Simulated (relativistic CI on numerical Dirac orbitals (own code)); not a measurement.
# Calculated levels, Md⁵⁴⁺

Computed by Dirac-Coulomb-Breit CI, orbitals from a KLI potential per configuration, QED by a radiative potential, unscaled Slater integrals (own radial code, finite nucleus).

Configuration list (outside the closed core [Ar] 3d10): 4s2 4p6 4d10 4f, 4s2 4p6 4d9 4f2, 4s2 4p5 4d10 4f2, 4s2 4p6 4d10 5s, 4s2 4p6 4d10 5p, 4s 4p6 4d10 4f2, 4s2 4p6 4d9 4f 5s, 4s2 4p6 4d10 5d, 4s2 4p6 4d9 4f 5p, 4s2 4p6 4d10 5f, 4s2 4p6 4d10 5g, 4s2 4p5 4d10 4f 5s, 4s2 4p6 4d10 6s, 4s2 4p6 4d10 6p, 4s2 4p6 4d9 4f 5f, 4s2 4p6 4d10 6d, 4s2 4p6 4d10 6f, 4s 4p6 4d10 5s2, 4s2 4p6 4d10 7s, 4s2 4p6 4d10 7p, 4s 4p6 4d10 4f 5p, 4s 4p6 4d10 5p2, 4s2 4p6 4d10 8s, 4p6 4d10 4f3, 4p6 4d9 4f4, 4p5 4d10 4f4, 4p6 4d9 4f3 5s. Double excitations out of closed p, d and f shells are left out; levels of such configurations are missing from the list, as are those of other unlisted configurations, and high levels can miss mixing partners. These lack a partner that the ground configuration has and come out too high: 4s2 4p6 4d9 4f 5p, 4s2 4p5 4d10 4f 5s, 4s2 4p6 4d9 4f 5f.

The lowest level is 4s2 4p6 4d10 4f 2F°_5/2, with 100 % of that term; Hund's rules for 4s2 4p6 4d10 4f give 2F° with J = 5/2, in agreement.

```
No.    Configuration  Term     J   E (eV)    %  Next component (%)  Landé g  Lifetime (s)
  1  4s2 4p6 4d10 4f   2F°   5/2    0.000  100                        0.848              
  2  4s2 4p6 4d10 4f   2F°   7/2   26.335  100                        1.135      9.11e-06
  3  4s2 4p6 4d9 4f2    4F   5/2  328.660   37               31 4G    0.896      9.51e-10
  4  4s2 4p6 4d9 4f2    4F   3/2  328.793   85               11 2D    0.464      2.68e-10
  5  4s2 4p6 4d9 4f2    4G   7/2  332.637   35               23 2F    0.977      3.38e-10
  6  4s2 4p6 4d9 4f2    2K  13/2  334.823   45               31 4K    0.972      7.85e+00
  7  4s2 4p6 4d9 4f2    4H   9/2  337.081   32               24 2G    0.975      1.39e-08
  8  4s2 4p6 4d9 4f2    2D   5/2  338.513   24               24 4F    1.012      1.16e-09
  9  4s2 4p6 4d9 4f2    4I  11/2  339.152   31               28 2I    0.967      2.61e-03
 10  4s2 4p6 4d9 4f2    4D   3/2  342.670   35               18 4F    1.102      1.55e-09
 11  4s2 4p6 4d9 4f2    4G   7/2  343.087   32               23 2F    1.012      8.74e-09
 12  4s2 4p6 4d9 4f2    4P   1/2  345.586   55               22 4D    1.788      8.80e-05
 13  4s2 4p6 4d9 4f2    2H   9/2  346.799   30               25 4H    0.997      3.10e-08
 14  4s2 4p6 4d9 4f2    4F   7/2  353.514   41               25 4D    1.173      1.02e-08
 15  4s2 4p6 4d9 4f2    4F   9/2  357.217   43               37 4G    1.202      1.45e-10
 16  4s2 4p6 4d9 4f2    4K  15/2  357.417   70               25 2K    1.081      7.53e-06
 17  4s2 4p6 4d9 4f2    4F   5/2  357.913   46               37 2F    0.967      5.91e-11
 18  4s2 4p6 4d9 4f2    2D   5/2  358.939   28               25 4D    1.177      6.23e-10
 19  4s2 4p6 4d9 4f2    4H  11/2  360.006   51               31 4G    1.150      1.02e-05
 20  4s2 4p6 4d9 4f2    2G   7/2  360.497   38               33 4D    1.102      2.05e-10
 21  4s2 4p6 4d9 4f2    4H  13/2  361.524   38               33 2I    1.122      1.65e-05
 22  4s2 4p6 4d9 4f2    2H   9/2  363.557   45               30 2G    0.997      3.23e-08
 23  4s2 4p6 4d9 4f2    2L  17/2  363.939   68               32 4K    1.088      8.79e-04
 24  4s2 4p6 4d9 4f2    4D   5/2  364.034   34               30 2F    1.152      1.39e-09
 25  4s2 4p6 4d9 4f2    4I  13/2  364.746   41               26 2K    1.056      6.09e-06
 26  4s2 4p6 4d9 4f2    2H  11/2  365.356   34               26 2I    1.057      8.81e-06
 27  4s2 4p6 4d9 4f2    4G   9/2  365.403   52               21 2H    1.110      4.35e-08
 28  4s2 4p6 4d9 4f2    2D   3/2  365.411   59               16 2P    0.935      2.18e-10
 29  4s2 4p6 4d9 4f2    2G   7/2  365.773   28               27 2F    1.088      2.10e-10
 30  4s2 4p6 4d9 4f2    4D   1/2  366.904   45               41 2P    0.633      1.93e-06
 31  4s2 4p6 4d9 4f2    4P   3/2  370.277   42               32 2D    1.206      6.33e-11
 32  4s2 4p6 4d9 4f2    4H  11/2  370.717   57               18 2H    1.107      6.36e-06
 33  4s2 4p6 4d9 4f2    4D   7/2  372.832   33               29 2G    1.118      1.96e-10
 34  4s2 4p6 4d9 4f2    2H   9/2  372.955   42               36 2G    1.040      2.04e-09
 35  4s2 4p6 4d9 4f2    2K  15/2  376.257   53               36 4I    1.092      7.54e-05
 36  4s2 4p6 4d9 4f2    2D   5/2  376.299   35               20 2F    1.162      3.96e-11
 37  4s2 4p6 4d9 4f2    4F   9/2  377.712   41               31 2G    1.136      8.75e-09
 38  4s2 4p6 4d9 4f2    2I  13/2  378.072   55               27 4H    1.085      3.89e-05
 39  4s2 4p6 4d9 4f2    2H  11/2  379.056   51               30 2I    1.053      1.66e-05
 40  4s2 4p6 4d9 4f2    4F   7/2  380.080   51               31 2F    1.194      2.31e-10
 41  4s2 4p6 4d9 4f2    2P   1/2  381.084   44               28 4P    1.467      4.51e-06
 42  4s2 4p6 4d9 4f2    2P   3/2  381.424   32               24 4D    1.225      7.21e-09
 43  4s2 4p6 4d9 4f2    2F   5/2  382.682   40               36 4P    1.182      4.81e-10
 44  4s2 4p6 4d9 4f2    4G   5/2  382.859   39               25 2D    0.869      1.29e-12
 45  4s2 4p6 4d9 4f2    4K  17/2  383.858   68               32 2L    1.130      5.64e-06
 46  4s2 4p6 4d9 4f2    2F   7/2  386.544   54               16 2G    1.127      2.42e-10
 47  4s2 4p6 4d9 4f2    4H  13/2  388.591   53               41 2I    1.142      4.95e-06
 48  4s2 4p6 4d9 4f2    2H  11/2  389.474   50               37 4G    1.131      2.71e-06
 49  4s2 4p6 4d9 4f2    2D   3/2  391.152   33               23 4F    0.928      1.06e-12
 50  4s2 4p6 4d9 4f2    2G   7/2  391.563   47               35 4H    0.851      7.04e-13
 51  4s2 4p6 4d9 4f2    2G   9/2  391.862   52               29 4F    1.140      9.63e-12
 52  4s2 4p6 4d9 4f2    2K  15/2  393.054   46               44 4I    1.105      4.90e-06
 53  4s2 4p6 4d9 4f2    2H  11/2  394.050   46               31 4G    1.103      2.86e-06
 54  4s2 4p6 4d9 4f2    2P   3/2  394.388   43               30 2D    1.092      4.80e-12
 55  4s2 4p6 4d9 4f2    2D   5/2  394.938   46               24 2F    1.175      9.84e-11
 56  4s2 4p6 4d9 4f2    2I  13/2  402.231   43               43 4H    1.115      3.48e-06
 57  4s2 4p6 4d9 4f2    2F   7/2  403.627   50               21 4D    1.146      2.04e-10
 58  4s2 4p6 4d9 4f2    2G   9/2  404.057   43               40 4F    1.163      1.28e-11
 59  4s2 4p6 4d9 4f2    2P   1/2  407.682   55               24 2S    1.069      3.30e-06
 60  4s2 4p6 4d9 4f2    2P   3/2  409.189   40               34 2D    1.185      5.91e-10
 61  4s2 4p6 4d9 4f2    2H   9/2  409.217   34               32 4F    1.090      1.57e-12
 62  4s2 4p6 4d9 4f2    4F   7/2  411.983   26               22 4G    1.115      1.01e-12
 63  4s2 4p6 4d9 4f2    4P   5/2  415.652   32               21 2F    1.229      1.14e-12
 64  4s2 4p6 4d9 4f2    2D   5/2  419.272   68               10 4D    1.180      6.50e-12
 65  4s2 4p6 4d9 4f2    4K  11/2  419.450   64               30 2I    0.822      2.00e-07
 66  4s2 4p6 4d9 4f2    2F   5/2  424.968   50               31 4G    0.827      9.00e-11
 67  4s2 4p6 4d9 4f2    4I   9/2  427.073   46               43 2H    0.837      8.83e-11
 68  4s2 4p6 4d9 4f2    4H   7/2  431.567   53               41 2G    0.779      2.06e-12
 69  4s2 4p6 4d9 4f2    2P   1/2  433.035   59               23 4D    0.791      1.86e-07
 70  4s2 4p6 4d9 4f2    2F   7/2  444.560   26               20 4G    1.033      6.85e-12
```

Energies count from the lowest computed level; ° marks odd parity; lifetimes are radiative, by E1, M1, E2, M2, E3 decay to levels of this space only.

The mean weight of the leading LS term, summed over parents, in these 70 levels is 46 %, and that of the leading jj configuration (from the same eigenvectors) 93 %, so jj coupling describes them better and the LS labels are nominal.

At this charge energies of transitions that change n are usually good to better than 1 %, and those within a shell (Δn = 0) to a few per cent.

LS names give the leading component of a level, which can be under half, so a name can repeat, a term be missing and a line seem to break the LS rules.

Run time: the calculation behind this took 2.3 s of wall time on one thread of Intel Xeon 6975P-C (Granite Rapids). The host was shared with other jobs.
